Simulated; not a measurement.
The numbers below are computed, except where a source is named.
Question: The astatine anion At-, [Rn], held by a Watson sphere: a shell of charge +1 at radius R that stands for the Madelung well of a crystal (potential energy -1/R inside, -1/r outside, in hartree with lengths in bohr). Level of theory: scalar-relativistic Kohn-Sham, PBEsol, spin-polarised, spherical densities, finite nucleus; Fermi nuclear charge, rms radius of each element as measured or else 0.836 A^(1/3) + 0.57 fm (a radial shooting solver on a logarithmic mesh with Libxc functionals). Response by self-consistent Sternheimer equations with the Hartree and adiabatic LDA kernel, the relativistic mass of each level held fixed and spin-orbit coupling left out. The sphere does not respond.

R (bohr)  e(5d) (eV)  e(6s) (eV)  e(6p) (eV)  <r> 6p (bohr)  sum of <r^2> (bohr^2)  X-ray form factor at sin(theta)/lambda = 0.3 1/angstrom  alpha (bohr^3)
3.61         -38.276     -18.502      -6.365          2.738                  88.81                                                   63.675           54.99
3.84         -38.091     -18.274      -6.149          2.757                  89.65                                                   63.681           57.92
4.11         -37.877     -18.019      -5.900          2.776                  90.53                                                   63.687           61.30
5.3          -36.991     -17.047      -4.913          2.829                  93.21                                                   63.695           74.59

Estimate the row for R = 6.1 bohr.

Answer: e(5d) (eV) -36.479; e(6s) (eV) -16.516; e(6p) (eV) -4.371; <r> 6p (bohr) 2.847; sum of <r^2> (bohr^2) 94.22; X-ray form factor at sin(theta)/lambda = 0.3 1/angstrom 63.697; alpha (bohr^3) 81.50.

Timing: 5 timed runs behind this took 0.35 to 0.38 s of wall time each (median 0.37 s), on one thread (processor not recorded).
